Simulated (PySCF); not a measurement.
**Nuclear quadrupole coupling in `C=C(Cl)O[C@H](C)SCC`**

Compound: C₆H₁₁ClOS.
Atom-mapped SMILES: `[CH2:1]=[C:2]([Cl:3])[O:4][C@H:5]([CH3:6])[S:7][CH2:8][CH3:9]` (hydrogens: H10, H11 on C1; H12 on C5; H13, H14, H15 on C6; H16, H17 on C8; H18, H19, H20 on C9)

Geometry (GFN2-xTB, Å), atoms numbered from 1 in this order:
```
atom  x, y, z in Å
C1     2.400    1.827   -0.064
C2     1.753    0.750    0.354
Cl3    1.165    0.671    2.008
O4     1.593   -0.350   -0.388
C5     0.390   -1.086   -0.348
C6     0.693   -2.514   -0.760
S7    -0.842   -0.380   -1.522
C8    -1.522    1.014   -0.552
C9    -2.447    0.568    0.564
H10    2.599    2.653    0.590
H11    2.753    1.876   -1.077
H12   -0.057   -1.044    0.649
H13    1.388   -2.961   -0.053
H14   -0.226   -3.091   -0.783
H15    1.144   -2.517   -1.748
H16   -2.064    1.604   -1.291
H17   -0.685    1.603   -0.177
H18   -1.906    0.015    1.329
H19   -3.237   -0.066    0.170
H20   -2.898    1.440    1.034
```

Field gradients from the PBE0/pcSseg-1 density (PySCF, non-relativistic), principal values in atomic units, ordered |Vxx| ≤ |Vyy| ≤ |Vzz|:

```csv
atom,Vxx,Vyy,Vzz
Cl3,-1.7506,-2.0027,3.7533
O4,-0.2221,-1.6839,1.9061
S7,0.5652,2.3663,-2.9315
```

Task: Find the asymmetry η = (Vxx − Vyy)/Vzz and the couplings χ = eQV/h (234.96 MHz × Q in barn × V in au), with Q(35Cl) = −0.0817 b, Q(17O) = −0.0256 b, Q(33S) = −0.0678 b.

Result: 
| atom | environment | nucleus | η | χzz (MHz) | χxx (MHz) | χyy (MHz) |
| --- | --- | --- | --- | --- | --- | --- |
| Cl3 | vinyl chlorine | 35Cl | 0.07 | -72.05 | 33.61 | 38.44 |
| O4 | ether oxygen | 17O | 0.77 | -11.47 | 1.34 | 10.13 |
| S7 | sulfide sulfur | 33S | 0.61 | 46.70 | -9.00 | -37.70 |

Task: What is Vzz at O4 in SI units (1 au = 9.71736 × 10²¹ V/m²)?

Result: 1.9061 au = 18.522 × 10²¹ V/m².

Were the hydrogens deuterons (Q(2H) = 0.00286 b), χzz would run from 189 kHz (H12) to 232 kHz (H10).

One conformer (not necessarily the lowest) at the GFN2-xTB geometry, without solvent, vibrations or thermal averaging. GFN2-xTB bond lengths can be off by several hundredths of an ångström, more for odd bonds, and the gradients follow them. With so small a basis the couplings can be 20 % off.

Run time: the PBE0/pcSseg-1 NMR shielding run behind this (20 atoms in its input) took 2.2 min of wall time on one thread of Intel Xeon at 2.5 GHz, with a peak memory of 1 GiB. The host was shared with other jobs, which can slow a run.
